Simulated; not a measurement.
Species: Pm IV. Configuration: [Xe] 4f2 5f2 (not the ground configuration). Calculated with a radial shooting solver on a logarithmic mesh with Libxc functionals: Dirac Kohn-Sham, PBE, spin-unpolarised, spherical densities, finite nucleus; open shells fill j = l - 1/2 first; Fermi nuclear charge, rms radius 4.962 fm.

Normalised radial functions P(r) = r R(r) (large component), r in bohr:

r,5p1/2
0.001764,0.0054
0.002391,0.0079
0.00324,0.0119
0.004391,0.0181
0.005951,0.0277
0.008066,0.0425
0.01093,0.0647
0.01481,0.0965
0.02008,0.1387
0.02721,0.1878
0.03688,0.2312
0.04998,0.2427
0.06774,0.1844
0.0918,0.0295
0.1254,-0.1969
0.17,-0.3490
0.2304,-0.2518
0.3122,0.1260
0.4231,0.4910
0.5734,0.4078
0.7771,-0.1864
1.053,-0.8108
1.427,-0.9659
1.935,-0.6459
2.622,-0.2534
3.553,-0.0549
4.816,-0.0056
6.526,-0.0002
8.845,0.0000
11.99,0.0000

5p1/2: eigenvalue -66.407 eV, 3 radial nodes at r = 0.0959, 0.286, 0.717 bohr, <r> = 1.46 bohr, 90 % of the charge inside 2.09 bohr.

Timing: the run behind this took 0.22 s of wall time on one thread of Intel Xeon Platinum 8259CL. The host was shared, so the time is rough.
